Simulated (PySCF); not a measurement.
Several molecules and their computed UV-vis stick spectra, shuffled. Level of theory: TDDFT PBE0/def2-SVPD, vertical, gas phase, core orbitals frozen in the response in PySCF. Geometries: GFN2-xTB; one conformer of each isolated species. Triplets are in the Tamm–Dancoff approximation.

A. `CC1=C(C)N(C)N=C1`
B. `Cc1pcc(F)cp1`
C. `c1(F)c(N)ccc(C)c1`
D. `[H]/N=C/[C@@H]1CC[C@H]1N=C`
E. `C(#N)c1pcn([SiH3])n1`

Lowest singlet levels (six at most, fewer where fewer were computed) with oscillator strengths:

1. 4.86 eV (f 0.001); 5.19 eV (f 0.006); 6.21 eV (f 0.031); 6.31 eV (f 0.000); 6.70 eV (f 0.152); 6.96 eV (f 0.016); T1 4.04 eV
2. 3.91 eV (f 0.014); 4.05 eV (f 0.010); 4.36 eV (f 0.000); 4.70 eV (f 0.011); 5.24 eV (f 0.283); 5.37 eV (f 0.289); T1 2.89 eV
3. 4.75 eV (f 0.047); 5.48 eV (f 0.009); 5.60 eV (f 0.190); 5.95 eV (f 0.001); 6.19 eV (f 0.000); 6.63 eV (f 0.346); T1 3.76 eV
4. 5.22 eV (f 0.068); 5.38 eV (f 0.000); 5.58 eV (f 0.063); 5.72 eV (f 0.008); 6.13 eV (f 0.004); 6.24 eV (f 0.225); T1 3.75 eV
5. 5.91 eV (f 0.000); 6.30 eV (f 0.121); 6.37 eV (f 0.011); 6.63 eV (f 0.001); 6.73 eV (f 0.076); 6.79 eV (f 0.006); T1 4.50 eV

Problem. Match each spectrum to its molecule.

Solution. 1 = D, 2 = B, 3 = C, 4 = E, 5 = A.
- A: S1 at 5.91 eV, HOMO→LUMO (98%); Löwdin shares by element: HOMO carbon 48% or more, nitrogen 29% (atoms not listed hold the other 24%); LUMO carbon 33% or more, hydrogen 16% or more (atoms not listed hold the other 51%); HOMO -6.44 and LUMO 0.53 eV; point group Cs, 1 of its 6 listed states under f = 0.0005.
- B: S1 at 3.91 eV, HOMO-1→LUMO (98%); Löwdin shares by element: HOMO carbon 41% or more, phosphorus 24% (atoms not listed hold the other 34%); LUMO phosphorus 42%, carbon 36% or more (atoms not listed hold the other 22%); HOMO -7.43 and LUMO -2.32 eV; point group Cs, 1 of its 6 listed states under f = 0.0005.
- C: S1 at 4.75 eV, HOMO→LUMO (88%), HOMO-1→LUMO+1 (9%); Löwdin shares by element: HOMO carbon 41% or more, nitrogen 25% (atoms not listed hold the other 34%); LUMO carbon 67% or more (atoms not listed hold the other 33%); HOMO -5.89 and LUMO -0.18 eV.
- D: S1 at 4.86 eV, HOMO→LUMO (47%), HOMO-1→LUMO (42%); Löwdin shares by element: HOMO nitrogen 53%, carbon 15% or more (atoms not listed hold the other 32%); LUMO carbon 39% or more, nitrogen 37% (atoms not listed hold the other 24%); HOMO -7.34 and LUMO -0.58 eV.
- E: S1 at 5.22 eV, HOMO→LUMO (66%), HOMO→LUMO+1 (22%); Löwdin shares by element: HOMO phosphorus 37%, carbon 32% or more, nitrogen 12% or more (atoms not listed hold the other 19%); LUMO nitrogen 34% or more, phosphorus 21%, carbon 19% or more (atoms not listed hold the other 25%); HOMO -7.68 and LUMO -1.55 eV; point group Cs, 1 of its 6 listed states under f = 0.0005.
C and D have S1 within 0.11 eV of each other; their strongest listed levels stand at 6.63 eV (f 0.346) and 6.70 eV (f 0.152).

Cost: 5 timed runs behind this (TDDFT PBE0/def2-SVPD; inputs of 12 to 18 atoms) took 35 to 85 s of wall time each (median 74 s), on one thread of Arm Neoverse V1 or Intel Xeon at 2.7 GHz (where recorded). Some hosts were shared with other jobs, which can slow a run.
